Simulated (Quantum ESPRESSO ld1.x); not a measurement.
Results of a calculation; reference values are marked as such.
Problem. Coherent X-ray form factor from a spherical all-electron density. Code: ld1.x of Quantum ESPRESSO 7.5. Model: scalar-relativistic Kohn-Sham, PBEsol, spin-unpolarised, spherical densities, point nucleus.

sin(theta)/lambda (1/angstrom),f0 (electrons)
0.05,83.845
0.1,80.775
0.15,76.669
0.2,72.326
0.25,68.184
0.3,64.370
0.4,57.606
0.5,51.722
0.6,46.611
0.8,38.480
1,32.331
1.25,26.272
1.5,21.628
2,16.060

The species is in the configuration that NIST lists as its ground one. Which atom or ion scatters so?

Solution. The radon ion Rn+, [Hg] 6p5. Extrapolating in s^2 from the first two rows gives f0(0) = 84.9, near the electron count 85; among species with that count, the fall with angle is slower the higher Z, and the table is that of Z = 86; from so few rows the species is fixed only to a neighbour or two.

The calculation behind this took 0.77 s (wall time) on one thread (processor not recorded).
